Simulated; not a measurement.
Input file:

```yaml
crystal:
  periodic: [false, false, false]
  atoms:
    - { symbol: Hf, position_ang: [0.0, 0.0, 0.0] }
    - { symbol: O, position_ang: [0.0, 0.0, 2.42] }
    - { symbol: H, position_ang: [-0.9095, -0.2814, 2.7571] }
    - { symbol: F, position_ang: [1.8671, 0.0, -0.6593] }
    - { symbol: F, position_ang: [-0.9326, 1.6157, -0.6593] }
    - { symbol: F, position_ang: [-0.9326, -1.6157, -0.6593] }
    - { symbol: P, position_ang: [1.4979, -2.2747, 0.905] }
    - { symbol: H, position_ang: [0.7017, -3.4444, 0.7861] }
    - { symbol: H, position_ang: [2.6682, -2.4171, 0.1133] }
    - { symbol: H, position_ang: [0.7549, -1.1463, 2.1706] }
basis:
  gaussian: { orbitals: def2-SVP }
hamiltonian:
  xc: r2scan
relax:
  f_tol: 0.15
  max_steps: 25
  restrain:
    - { distance: [0, 6], at: 3.77, k: 30.0 }
    - { distance: [9, 1], at: 2.21, k: 30.0 }
    - { distance: [0, 1], at: 2.07, k: 30.0 }
    - { distance: [9, 6], at: 1.42, k: 30.0 }
```

Command:

```bash
$ dft run input.yaml --threads 4 --pin off --max-ram 5120MiB --backend cpu --events-out ev --progress --plain --runs-dir out
```

Hardware: 4 threads of Arm Neoverse V2, on a shared host.

Task: Roughly how long does this run take, and how much memory?

Result: 44 s, with a peak of 0.23 GiB, for 10 ionic steps.
